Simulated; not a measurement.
Species: the fermium ion Fm+. Configuration: [Rn] 5f11 7s2 (not the ground configuration). Calculated with a radial shooting solver on a logarithmic mesh with Libxc functionals: Dirac Kohn-Sham, PBE, spin-unpolarised, spherical densities, finite nucleus; open shells are shared between the two j in proportion to 2j + 1; Fermi nuclear charge, rms radius 5.89 fm (estimated from 0.836 A^(1/3) + 0.57 fm).

Radial electron density D(r) = 4 pi r^2 rho(r):

```
   r/bohr * D(r) (the largest magnitude, 197, reaches the edge; | marks zero)
 0.001296 |             *
 0.001509 |               *
 0.001771 |                  *
 0.002078 |                      *
 0.002439 |                         *
 0.002839 |                             *
 0.003332 |                                 *
  0.00391 |                                    *
 0.004588 |                                        *
 0.005341 |                                          *
 0.006268 |                                            *
 0.007356 |                                             *
 0.008632 |                                            *
  0.01005 |                                           *
  0.01179 |                                         *
  0.01384 |                                       *
  0.01624 |                                      *
  0.01906 |                                        *
  0.02219 |                                           *
  0.02604 |                                               *
  0.03055 |                                                    *
  0.03585 |                                                      *
  0.04174 |                                                     *
  0.04898 |                                                 *
  0.05748 |                                             *
  0.06746 |                                            *
  0.07853 |                                               *
  0.09216 |                                                    *
   0.1081 |                                                     *
   0.1269 |                                                 *
   0.1477 |                                         *
   0.1734 |                                   *
   0.2035 |                                    *
   0.2388 |                                       *
    0.278 |                                       *
   0.3262 |                               *
   0.3828 |                     *
   0.4492 |               *
   0.5271 |             *
   0.6137 |             *
   0.7202 |           *
   0.8451 |         *
   0.9918 |      *
    1.155 |     *
    1.355 |   *
     1.59 |  *
    1.866 | *
    2.172 |*
    2.549 |*
    2.991 *
     3.51 *
    4.087 *
    4.796 *
    5.628 *
    6.604 *
    7.689 *
    9.023 *
```

D(r) has 4 maxima, at r = 0.00747, 0.0370, 0.105, 0.255 bohr, and minima at 0.0160, 0.0653, 0.183 bohr, inside which lie 2.12, 10.78, 30.26 electrons.

The calculation behind this took 0.19 s of wall time on one thread of Arm Neoverse V2. The host was shared with other jobs, which can slow a run.
